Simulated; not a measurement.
Results of a calculation; reference values are marked as such.
Species: W4+. Configuration: [Xe] 4f14 5d1.5 6d0.5 (fractional occupations, a model configuration).

Level of theory: scalar-relativistic Kohn-Sham, exchange-only LDA, spin-polarised, spherical densities, point nucleus; open shells are filled with parallel spins first (spin-orbit coupling, left out, can overturn this in heavy ions) (a radial shooting solver on a logarithmic mesh with Libxc functionals).

Energy parts (eV):
part                   energy
total              -438701.50
kinetic             483536.90
electron-nucleus  -1082097.46
Hartree             168140.11
exchange             -8281.05

Orbitals (lengths in bohr, moments of r in powers of bohr; r(90%) holds 90 % of the orbital's charge):
orbital,occ.,eigenvalue (eV),r(90%)
1s down,1,-69484.20,0.0334
1s up,1,-69484.19,0.0334
2s up,1,-12031.50,0.120
2s down,1,-12031.41,0.120
2p up,3,-10531.37,0.113
2p down,3,-10531.30,0.113
3s up,1,-2805.270,0.295
3s down,1,-2805.235,0.295
3p up,3,-2361.129,0.301
3p down,3,-2361.091,0.301
3d up,5,-1849.535,0.283
3d down,5,-1849.472,0.283
4s up,1,-614.1085,0.646
4s down,1,-614.0223,0.646
4p up,3,-468.3804,0.696
4p down,3,-468.2918,0.695
4d up,5,-283.7086,0.768
4d down,5,-283.5946,0.767
5s up,1,-124.6715,1.52
5s down,1,-123.6834,1.51
5p up,3,-88.1437,1.77
5p down,3,-86.8499,1.76
4f up,7,-78.9176,1.00
4f down,7,-78.6715,0.997
5d up,1.5,-45.8985,2.46
5d down,0,-44.0640,2.43
6d up,0.5,-20.4885,5.45
6d down,0,-18.0575,5.65

The highest occupied level is 6d up at -20.489 eV. The configuration is held as typed, so some empty levels lie below it. Summed over all electrons, <r^2> = 37.74 bohr^2, which gives a Langevin (diamagnetic) susceptibility term of -29.9 x 10^-6 cm^3/mol. Spin moment in Bohr magnetons: 2.

Time and hardware: the run behind this took 0.43 s (wall time) on one thread (processor not recorded).
